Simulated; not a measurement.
Polarisability of the dubnium ion Db2+, [Rn] 5f14 6d2 7s1, at imaginary frequency. Method: scalar-relativistic Kohn-Sham, LDA (Slater exchange, Perdew-Wang correlation), spin-polarised, spherical densities, finite nucleus; open shells are filled with parallel spins first (spin-orbit coupling, left out, can overturn this in heavy ions); Fermi nuclear charge, rms radius 5.96 fm (estimated from 0.836 A^(1/3) + 0.57 fm); computed with a radial shooting solver on a logarithmic mesh with Libxc functionals. Response by self-consistent Sternheimer equations with the Hartree and adiabatic LDA kernel, the relativistic mass of each level held fixed and spin-orbit coupling left out.

| w (hartree) | alpha1(iw) (bohr^3) |
|---|---|
| 0.00266 | 22.90 |
| 0.0143 | 22.86 |
| 0.0360 | 22.66 |
| 0.0697 | 22.03 |
| 0.118 | 20.64 |
| 0.186 | 18.26 |
| 0.280 | 15.06 |
| 0.413 | 11.63 |
| 0.605 | 8.538 |
| 0.892 | 6.014 |
| 1.35 | 4.027 |
| 2.12 | 2.480 |
| 3.59 | 1.321 |
| 6.94 | 0.5354 |
| 17.5 | 0.1232 |

Static values: alpha1 = 22.90 bohr^3 (3.393 angstrom^3; uncoupled 36.71). C6 = 185.3, triple-dipole C9 = 2793 atomic units. One-pole (London) frequency 4 C6 / (3 alpha1^2) = 0.471 hartree, against 0.723 for minus the highest occupied eigenvalue.

The calculation behind this needed 3.3 s (wall time) on one thread (processor not recorded).
